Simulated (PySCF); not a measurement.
All of these have the formula C6H10O2. Method used: PySCF, TDDFT PBE0/def2-SVPD, vertical, gas phase, core orbitals frozen in the response. Geometries: GFN2-xTB; one conformer of each isolated species. Triplets are in the Tamm–Dancoff approximation.

A. `CCC(=O)OC1CC1`
B. `C=CCOCC(C)=O`
C. `C=C(COC)C(C)=O`
D. `O=C[C@@H]1CCCOC1`

Lowest singlet levels (six at most, fewer where fewer were computed) with oscillator strengths:

1. 336 nm (f 0.001); 255 nm (f 0.004); 217 nm (f 0.166); 195 nm (f 0.039); 184 nm (f 0.003); 180 nm (f 0.002); T1 3.19 eV
2. 206 nm (f 0.001); 174 nm (f 0.192); 163 nm (f 0.009); 161 nm (f 0.040); 155 nm (f 0.012); 154 nm (f 0.000); T1 5.48 eV
3. 303 nm (f 0.000); 215 nm (f 0.020); 182 nm (f 0.011); 177 nm (f 0.001); 174 nm (f 0.021); 169 nm (f 0.005); T1 3.47 eV
4. 298 nm (f 0.000); 206 nm (f 0.000); 202 nm (f 0.006); 189 nm (f 0.000); 185 nm (f 0.033); 173 nm (f 0.128); T1 3.59 eV

Question: Match each spectrum to its molecule.

Answer: 1 = C, 2 = A, 3 = D, 4 = B.
- A: S1 at 6.02 eV, HOMO-1→LUMO (93%); Löwdin shares by element: HOMO carbon 50% or more, oxygen 28% or more (atoms not listed hold the other 22%); LUMO carbon 44% or more, oxygen 37% (atoms not listed hold the other 19%); HOMO -7.87 and LUMO 0.24 eV.
- B: S1 at 4.16 eV, HOMO→LUMO (93%); Löwdin shares by element: HOMO oxygen 60%, carbon 20% or more (atoms not listed hold the other 19%); LUMO carbon 53% or more, oxygen 31% or more (atoms not listed hold the other 16%); HOMO -7.15 and LUMO -0.84 eV.
- C: S1 at 3.69 eV, HOMO→LUMO (84%), HOMO-1→LUMO (13%); Löwdin shares by element: HOMO oxygen 59%, carbon 16% or more (atoms not listed hold the other 25%); LUMO carbon 61% or more, oxygen 22% or more (atoms not listed hold the other 17%); HOMO -7.28 and LUMO -1.78 eV.
- D: S1 at 4.10 eV, HOMO→LUMO (89%), HOMO-1→LUMO (9%); Löwdin shares by element: HOMO oxygen 58%, carbon 22% or more (atoms not listed hold the other 20%); LUMO carbon 46% or more, oxygen 33% or more, hydrogen 6% or more; HOMO -7.19 and LUMO -0.88 eV.
B and D have S1 within 0.07 eV of each other; their strongest listed levels stand at 7.17 eV (f 0.128) and 7.12 eV (f 0.021).

Timing: 4 timed runs behind this (TDDFT PBE0/def2-SVPD; inputs of 18 atoms) took 40 s to 1.7 min of wall time each, on one thread of Arm Neoverse V1 (where recorded). Some hosts were shared with other jobs, which can slow a run.
